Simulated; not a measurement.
Reactions of AlClH6Si2 (`[AlH2][SiH2][SiH2]Cl`).

Calculated with an electronic-structure code (gas phase, PBE0-D4/def2-TZVP geometries, no zero-point term in ΔE). CCSD(T)/CBS adds triple-zeta CCSD(T) − MP2 to the extrapolated MP2 energy (def2 sets, frozen cores). This one scheme is used for every species, atoms too. No spin–orbit coupling; open shells (•) take unrestricted orbitals. Spin–orbit coupling would lower the free atoms: a little for Al, Cl, Si. Each species was taken in one conformer, which may not be the lowest. Close contacts that the SMILES don't draw, and that count in the energies: Cl···Al 2.53 Å in `[AlH2][SiH2][SiH2]Cl`; Cl···B 2.28 Å in `B[SiH2][SiH2]Cl`; O···B 1.68 Å in `BCO`; H···Al 2.01 Å in `[AlH2][SiH2][SiH2][SiH3]`.

Task: Order these by ΔE at CCSD(T)/CBS, lowest first. (Estimate.)
A. `[AlH2][SiH2][SiH2]Cl` + `BC` → `CB[SiH2][SiH2][AlH2]` + HCl
B. `[AlH2][SiH2][SiH2]Cl` → Al• + Cl• + 6 H• + 2 Si•
C. `[AlH2][SiH2][SiH2]Cl` + `BC(B)=C` → `B[SiH2][SiH2]Cl` + `B[C](=C)[AlH2]`
D. `[AlH2][SiH2][SiH2]Cl` + `O[SiH3]` → `[AlH2][SiH2]O[SiH3]` + `[SiH3]Cl`
E. `[AlH2][SiH2][SiH2]Cl` + `O=Cc1ccccc1` → `O=C[SiH2][SiH2][AlH2]` + `Clc1ccccc1`
F. `[AlH2][SiH2][SiH2]Cl` + H–F → `F[SiH2][SiH2]Cl` + `[AlH3]`
G. `[AlH2][SiH2][SiH2]Cl` + `BCO` → `BCO[SiH2][AlH2]` + `[SiH3]Cl`
H. `[AlH2][SiH2][SiH2]Cl` + SiH₄ → `[AlH2][SiH2][SiH2][SiH3]` + HCl

Result: F (-74.7 kJ/mol), D (-56.8 kJ/mol), G (-35.0 kJ/mol), C (+71.5 kJ/mol), H (+96.1 kJ/mol), A (+119.6 kJ/mol), E (+200.1 kJ/mol), B (+2766.0 kJ/mol).

Largest T1 diagnostic: 0.018, for Al•.

Wall times of runs on species here (2 to 15 atoms): PBE0-D4/def2-TZVP relaxation (20 runs), 0.65 s to 2.9 min each on 2 to 4 threads, plus one NVIDIA H100 GPU for 2 of the runs; PBE0-D4/def2-TZVP vibrational analysis (15 runs), 1.2 s to 5.3 min each on 2 to 4 threads, plus one NVIDIA H100 GPU for one of the runs. They ran on various AMD EPYC and Arm Neoverse processors (where recorded). Some hosts and some GPUs were shared, and the program was a development build.
